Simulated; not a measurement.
The numbers below are computed, except where a source is named.
Species: the scandium ion Sc2+. Configuration: [Ne] 3s1 3p6 3d1 4s1 (not the ground configuration). Level of theory: scalar-relativistic Kohn-Sham, LDA (Slater exchange, Perdew-Zunger correlation), spin-polarised, spherical densities, point nucleus; open shells are filled with parallel spins first (a radial shooting solver on a logarithmic mesh with Libxc functionals).

Normalised radial functions P(r) = r R(r), r in bohr:

r         3s down    3p up
0.005232   0.0992   0.0029
0.006812   0.1244   0.0048
0.008871   0.1544   0.0079
0.01146    0.1877   0.0127
0.01492    0.2252   0.0207
0.01943    0.2631   0.0333
0.0253     0.2964   0.0528
0.03268    0.3164   0.0813
0.04255    0.3127   0.1241
0.05541    0.2698   0.1838
0.07157    0.1773   0.2593
0.0932     0.0221   0.3518
0.1214    -0.1833   0.4459
0.158     -0.3989   0.5147
0.2041    -0.5474   0.5182
0.2658    -0.5468   0.4114
0.3461    -0.3212   0.1630
0.4507     0.1157  -0.2094
0.5822     0.6138  -0.6078
0.758      0.9946  -0.9224
0.9871     1.0729  -1.0153
1.285      0.8511  -0.8627
1.66       0.5101  -0.5773
2.162      0.2165  -0.2895
2.815      0.0619  -0.1042
3.636      0.0115  -0.0260
4.735      0.0011  -0.0036
6.166      0.0000  -0.0003
8.028      0.0000  0.0000

3s down (empty): eigenvalue -76.536 eV, 2 radial nodes at r = 0.0962, 0.424 bohr, <r> = 1.06 bohr, 90 % of the charge inside 1.58 bohr. 3p up: eigenvalue -57.451 eV, 1 radial node at r = 0.392 bohr, <r> = 1.13 bohr, 90 % of the charge inside 1.72 bohr.

The calculation behind this took 0.11 s of wall time on one thread of Arm Neoverse V2. The host was shared with other jobs.
